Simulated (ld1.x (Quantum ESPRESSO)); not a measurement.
Values are calculated unless marked as measured or tabulated.
## A failed generation for plutonium (Pu)

Input:

```
&input
   title='Pu', zed=94., rel=1, dft='PBE', iswitch=3,
   config='[Rn] 5f6 6d0 7s2 7p0',
   nld=4, rlderiv=3.80, eminld=-6.0, emaxld=5.0, deld=0.02
 /
 &inputp
   pseudotype=3, lpaw=.true., tm=.true., lloc=-1, rcloc=2.94,
   nlcc=.true., rcore=1.10,
   which_augfun='PSQ', rmatch_augfun=1.68,
   file_pseudopw='Pu.UPF', file_wfcaegen='ae.wfc', file_wfcncgen='nc.wfc', file_beta='beta', file_chi='chi', file_wfcusgen='us.wfc'
 /
8
6S  1  0   2.00   0.00  2.68  3.08  0.0
7S  2  0   2.00   0.00  2.68  3.08  0.0
6P  2  1   6.00   0.00  3.08  3.48  0.0
7P  3  1   0.00   0.00  3.08  3.48  0.0
6D  3  2   0.00   0.00  2.88  3.42  0.0
6D  3  2   0.00   2.60  2.88  3.42  0.0
5F  4  3   6.00   0.00  1.88  2.34  0.0
5F  4  3   0.00   2.40  1.88  2.34  0.0
 &test
   configts(1)='5f6 6s2 6p6 6d0 7s2 7p0'
 /
```

```bash
ld1.x < Pu.in > Pu.out
```

End of the output:

```
      Wfc-us  6D rcutus= 3.427  Estimated cut-off energy=     9.66 Ry
      Wfc-us  6D rcutus= 3.427  Estimated cut-off energy=     9.84 Ry
      Wfc-us  5F rcutus= 2.355  Estimated cut-off energy=    28.88 Ry
      Wfc-us  5F rcutus= 2.355  Estimated cut-off energy=    26.27 Ry

     Required augmentation: PSQ   radius:    1.680000

     Q pseudized with Bessel functions
     Expected ecutrho=     208.7362 due to l1=  2   l2=  3

 %%%%%%%%%%%%%%%%%%%%%%%%%%%%%%%%%%%%%%%%%%%%%%%%%%%%%%%%%%%%%%%%%%%%%%%%%%%%%%
     Error in routine new_paw_hamiltonian (1):
     negative rho
 %%%%%%%%%%%%%%%%%%%%%%%%%%%%%%%%%%%%%%%%%%%%%%%%%%%%%%%%%%%%%%%%%%%%%%%%%%%%%%

     stopping ...
```

**Question.** Why did it fail, and what change makes it run?

**Answer.** The run stopped because the spherical valence density built from the smooth waves and the augmentation charge turned negative at some radius. A run that differs only in the following succeeds: all radii but the core radius scaled by about 0.75 (s 2.30, p 2.60, d 2.55, f 1.75 bohr, rcut 2.00/2.30/2.15/1.40); local potential all-electron potential smoothed inside 2.20 bohr (lloc = -1); augmentation PSQ, radius 1.25 bohr. This is one of several that fit.

Of two timed runs behind this (1 unconverged or failed), the shorter lasted 0.35 s of wall time and the longer 5.7 s, on one thread (processor not recorded). Quantum ESPRESSO was version 7.5.
